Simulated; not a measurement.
A set of 12 reactions (hydrogen abstraction), with CCSD(T)/CBS values in kJ/mol:

```csv
reaction,ΔE
`NBN` + H• → `N[B]N`• + H₂,15.1
`N[SiH](O)Cl` + Cl• → `[NH][SiH](O)Cl`• + HCl,57.3
`C[SiH2]O` + H• → `C[SiH]O`• + H₂,-47.6
`C[O][SnH2][SH]` + `[OH]`• → `C[O][SnH][SH]`• + H₂O,-205.4
`[AlH]` + Cl• → Al• + HCl,-140.9
`CSS` + `[CH3]`• → `CS[S]`• + CH₄,-154.2
`O[SiH](O)F` + `[OH]`• → `O[Si](O)F`• + H₂O,-92.3
`C[O][SnH2][SH]` + `[SiH3]`• → `C[O][SnH][SH]`• + SiH₄,-82.7
`[CH3][Ga]([CH3])[F]` + `F[C](F)F`• → `[CH2][Ga]([CH3])[F]`• + `FC(F)F`,-28.1
`[AlH]` + `[SiH3]`• → Al• + SiH₄,-96.1
`C[SiH2]O` + F• → `[CH2][SiH2]O`• + H–F,-141.3
`N[SiH](N)F` + `[SiH3]`• → `N[Si](N)F`• + SiH₄,23.2
```

Calculated with an electronic-structure code (gas phase, PBE0-D4/def2-TZVP geometries, no zero-point term in ΔE). CCSD(T)/CBS adds triple-zeta CCSD(T) − MP2 to the extrapolated MP2 energy (def2 sets, frozen cores). Small cases extrapolate CCSD(T) itself. Functionals use def2-TZVPP. B3LYP here is the variant with VWN-RPA as its local correlation; programs differ in this. No spin–orbit coupling; open shells (•) take unrestricted orbitals. Spin–orbit coupling would lower the free atoms: a little for Al, Cl, F. def2 core potentials past Kr. For Ga, Sn outer-core shells are correlated without core-valence functions, so the limit isn't a true one: a few kJ/mol of doubt a bond, and 10 to 20 or more in all where bonds break to atoms. Scalar relativity is left out up to krypton. Each species was taken in one conformer, which may not be the lowest.

Task: Give the mean, mean absolute and largest difference (level minus CCSD(T)/CBS, kJ/mol) for: PBE-D4, B3LYP-D4, ωB97X-V, B2PLYP, r2SCAN, PBE0, B3LYP, HF/def2-TZVPP, MP2/def2-TZVPP, SCS-MP2/def2-TZVPP, HF/def2-QZVPP, SCS-MP2/def2-QZVPP, MP2/CBS(def2), CCSD/CBS(def2). (Best estimate.)

Result: The calculation gave: 
```tsv
level	mean	mean absolute	largest
PBE-D4	-9.9	14.0	-28.6
B3LYP-D4	-2.8	8.5	-18.1
ωB97X-V	4.0	7.0	16.2
B2PLYP	-1.1	4.6	-11.3
r2SCAN	-6.5	8.5	-20.5
PBE0	-1.7	5.4	10.8
B3LYP	-3.8	8.6	-18.5
HF/def2-TZVPP	28.8	32.2	86.5
MP2/def2-TZVPP	-0.8	7.6	-16.4
SCS-MP2/def2-TZVPP	3.2	4.6	9.7
HF/def2-QZVPP	28.0	31.4	85.3
SCS-MP2/def2-QZVPP	1.1	3.4	9.5
MP2/CBS(def2)	-4.3	10.5	-26.5
CCSD/CBS(def2)	2.4	3.2	7.6
```

The largest T1 diagnostic in the set is 0.022, for `CS[S]`• (customary mark 0.045).

CCSD(T)/CBS is a level of theory with its own doubt, and the functionals carry their triple-zeta basis error, so these figures describe this set and don't rank the functionals.

Wall-clock times of runs on species here (2 to 10 atoms): PBE-D4/def2-TZVPP single point (29 runs), 0.1 to 8 s each on 2 to 4 threads; B3LYP-D4/def2-TZVPP single point (29 runs), 0.1 to 11 s each on 2 to 4 threads; wB97X-V/def2-TZVPP single point (29 runs), 0.15 to 21 s each on 2 to 4 threads; PBE0-D4/def2-TZVP relaxation (29 runs), 0.15 s to 1.8 min each on 2 to 4 threads, plus one NVIDIA H100 GPU for 2 of the runs; MP2/def2-QZVPP single point (15 runs), 4.1 to 24 s each on 2 to 4 threads, plus one NVIDIA H100 GPU for 2 of the runs; PBE0-D4/def2-TZVP vibrational analysis (27 runs), 0.15 s to 2.6 min each on 2 to 4 threads. They ran on various AMD EPYC and Arm Neoverse processors (where recorded). Some hosts and some GPUs were shared with other jobs. The program was a development build.
